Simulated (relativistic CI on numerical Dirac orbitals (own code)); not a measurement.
Method of calculation: Dirac-Coulomb-Breit CI, orbitals from a KLI potential per configuration, model QED, unscaled Slater integrals (own radial code, finite nucleus).

Configurations in the expansion (outside the closed core [Ne]): 3s2.3p6.3d4, 3s2.3p5.3d5, 3s2.3p4.3d6, 3s.3p6.3d5, 3p6.3d6, 3s.3p5.3d6, 3s2.3p6.3d3.4s, 3s2.3p6.3d3.4p, 3s2.3p4.3d5.4s, 3s2.3p6.3d3.4d, 3s2.3p5.3d4.4s, 3s2.3p6.3d3.4f, 3s2.3p4.3d5.4p, 3s2.3p6.3d2.4s2, 3s2.3p5.3d4.4p, 3s2.3p6.3d2.4s.4p, 3s2.3p6.3d2.4s.4d, 3s2.3p6.3d3.5s, 3s2.3p6.3d2.4p2, 3s2.3p5.3d3.4s2, 3s.3p6.3d4.4s, 3s2.3p6.3d3.5p, 3s2.3p6.3d2.4p.4d, 3s2.3p5.3d3.4s.4p, 3s2.3p6.3d3.5d, 3s2.3p6.3d3.5g, 3p6.3d5.4s. Levels of other configurations are missing.

At this charge energies of transitions that change n are usually good to better than 1 %, and those within a shell (Δn = 0) to a few per cent.

Outline of the computed level scheme of Mt LXXXVIII. Lowest level of each configuration: 3s2.3p6.3d4 3P_0 at 0.00 eV; 3s2.3p5.3d5 3F°_4 at 950.25 eV.

Some strong electric-dipole decays among the lowest 45 levels: 3s2.3p5.3d5 3D°_1 → 3s2.3p6.3d4 3P_0 (9.0e+12 s⁻¹); 3s2.3p5.3d5 3F°_2 → 3s2.3p6.3d4 5D_1 (2.6e+11 s⁻¹); 3s2.3p5.3d5 3F°_3 → 3s2.3p6.3d4 1D_2 (1.5e+11 s⁻¹); 3s2.3p5.3d5 3D°_1 → 3s2.3p6.3d4 1D_2 (5.7e+10 s⁻¹); 3s2.3p5.3d5 3F°_2 → 3s2.3p6.3d4 3F_3 (4.4e+10 s⁻¹); 3s2.3p5.3d5 3F°_3 → 3s2.3p6.3d4 3F_3 (4.3e+10 s⁻¹); 3s2.3p5.3d5 3F°_4 → 3s2.3p6.3d4 1G_4 (4.0e+10 s⁻¹); 3s2.3p5.3d5 3F°_3 → 3s2.3p6.3d4 5D_2 (4.0e+10 s⁻¹).

LS names give the leading component of a level, which can be under half, so a name can repeat, a term be missing and a line seem to break the LS rules.

Run time: the run behind this took 25 s on one thread (processor not recorded).
